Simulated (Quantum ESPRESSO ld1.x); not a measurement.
Task: The mean radii <r> (bohr) of the occupied orbitals of an atom or ion are listed with their occupations. Method: scalar-relativistic Kohn-Sham, LDA (Slater exchange, Perdew-Zunger correlation), spin-polarised, spherical densities, point nucleus; computed with ld1.x of Quantum ESPRESSO 7.5.

orbital  occ.      <r>
1s up       1  0.01432
1s down     1  0.01432
2s up       1  0.05986
2s down     1  0.05983
2p up       3  0.05523
2p down     3  0.05519
3s up       1   0.1481
3s down     1   0.1482
3p up       3   0.1493
3p down     3   0.1495
3d up       3   0.1334

Name the element and its charge. Open shells, if any, are filled with parallel spins first.

Result: Z = 89, actinium, charge +68: Ac68+ in [Ar] 3d3. The 1s radius gives Z: for a bare nucleus <r> = (2 gamma + 1)/(2Z) with gamma = sqrt(1 - (Z/c)^2), 0.01416 bohr for Z = 89, and screening makes it slightly larger (0.01432 here). The occupations add up to 21, and the charge is Z minus that.

Time and hardware: the calculation behind this took 2 s on one thread (processor not recorded).
